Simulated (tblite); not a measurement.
Compound: C5H5P2 (charge -1).
Structure used (GFN2-xTB), in Å, numbered top down from 1:
```xyz
12
C5H5P2 angstrom
C     -2.547   -0.227    0.508
C     -1.614    0.469   -0.144
C     -0.202    0.211   -0.136
P      0.867    1.250   -1.064
C      2.303    0.389   -0.602
C      2.153   -0.689    0.234
P      0.549   -1.101    0.758
H     -2.274   -1.075    1.115
H     -3.596    0.026    0.456
H     -1.915    1.321   -0.750
H      3.274    0.704   -0.969
H      3.003   -1.278    0.566
```

Computed with GFN2-xTB (tblite): harmonic, unscaled wavenumbers at the GFN2-xTB geometry, gas phase. Against measured fundamentals such values can be off by several per cent, at times by over 20. One conformer, not necessarily the lowest.

Harmonic wavenumbers (cm⁻¹): 86.8, 176.5, 189.6, 350.4, 371.7, 389.8, 457.8, 594.9, 618.4, 645.4, 690.5, 792.2, 796.9, 831.4, 884.1, 935.4, 991.9, 1050.4, 1091.2, 1227.4, 1272.4, 1298.1, 1382.4, 1408.5, 1636.0, 2971.8, 2974.4, 2990.2, 3052.1, 3091.4.

A = 3198, B = 1705, C = 1112 MHz; mass 126.987 u (most abundant isotopes); point group Cs, symmetry number 1.

Problem. Zero-point energy?

Solution. Half the sum of the wavenumbers: 17625 cm⁻¹ = 210.84 kJ/mol.

Problem. Entropy at 200 K, 1 bar (ideal gas, RRHO, classical rotation)?

Solution. Translation 160.97, rotation 113.69, vibration 36.55: S = 311.2 J/(mol K).

Problem. And Cp and H(200 K) − H(0)?

Solution. Cp = 85.62 J/(mol K), of which vibrations give 52.36 (their classical limit is 30 R = 249.4); H(200 K) − H(0) = 11.13 kJ/mol without the zero-point energy, 4.48 from vibrations.

Problem. How do the functions run with temperature in this model?

Solution. 
```csv
T (K),S (J/(mol K)),Cp (J/(mol K)),H − H(0) (kJ/mol),G − H(0) (kJ/mol),ln q(vib)
50,231.7,40.8,1.78,-9.80,0.10
100,264.1,54.5,4.16,-22.25,0.50
298.15,351.4,117.4,21.11,-83.66,3.12
373.15,380.1,138.9,30.74,-111.10,4.28
500,425.0,167.6,50.27,-162.21,6.32
750,500.5,203.9,97.14,-278.22,10.30
1000,562.4,225.9,151.06,-411.32,14.00
```

q(vib) and H(0) count from the zero-point level.

Problem. Blend soft modes into free rotors: weight 1/[1 + (100 cm⁻¹/ν̃)⁴] for the oscillator and the rest for a rotor with moment μB/(μ + B), μ = h/(8π²ν), B = 10⁻⁴⁴ kg m². What vibrational entropy results?

Solution. 35.85 J/(mol K) in place of 36.55, which changes −T·S at 200 K by +0.14 kJ/mol.

Hindered rotation and anharmonicity are outside this model. Other conformers, if any are populated, would add a mixing term that is left out.

The run took 0.28 s on an Arm Neoverse V2 with one thread, shared host with 32 logical CPUs at a one-minute load of 9.3. The figure is for the frequency step alone.
